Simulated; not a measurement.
Reaction (redistribution): `NC[SiH2]Cl` + `[CH3][AlH][BH]O` → `C[SiH](Cl)CN` + `O[BH][AlH2]`

Isolated molecules relaxed with PBE0-D4/def2-TZVP; ΔE leaves out vibrations. CCSD(T)/CBS is the MP2 limit (def2-TZVPP, def2-QZVPP) plus CCSD(T) − MP2 in def2-TZVPP, frozen cores. Functionals use def2-TZVPP. One conformer a species, not always the lowest.

```json
{"level": "ωB97M-V", "ΔE (kcal/mol)": "-3.3"}
{"level": "PBE", "ΔE (kcal/mol)": "-2.3"}
{"level": "MP2/def2-QZVPP", "ΔE (kcal/mol)": "-3.0"}
{"level": "CCSD/CBS(def2)", "ΔE (kcal/mol)": "-3.0"}
```

(1) What does CCSD(T)/CBS give? (Best estimate.)

Largest T1 diagnostic among the species: 0.014.

Answers

(1) The program gave: -2.9 kcal/mol. The listed levels differ from it by -0.4, 0.6, -0.1, -0.1 kcal/mol.

The D4 term adds −1.0 kcal/mol with B3LYP and −0.5 kcal/mol with PBE0; it sums over pairs of atoms, weighted by their polarisabilities, and B3LYP, whose exchange is more repulsive, gets the larger term. In def2-TZVPP, CCSD(T) changes the Hartree–Fock value by +0.9 kcal/mol (the triples alone add +0.2 kcal/mol) and MP2 changes it by +0.8 kcal/mol.

B3LYP here is the variant with VWN-RPA as its local correlation; programs differ in this.

CCSD(T)/CBS has its own doubt, a few kJ/mol and more with outer-core shells, so smaller differences from it don't rank the levels.

Wall-clock times of runs on species here (7 to 13 atoms): PBE0-D4/def2-TZVPP single point (4 runs), 0.7 to 3.3 s each on 2 to 4 threads; PBE0-D4/def2-TZVP vibrational analysis (3 runs), 17 s to 2.4 min each on 2 threads. They ran on various AMD EPYC, Arm Neoverse and Intel Xeon processors. The hosts were shared with other jobs. The program was a development build.
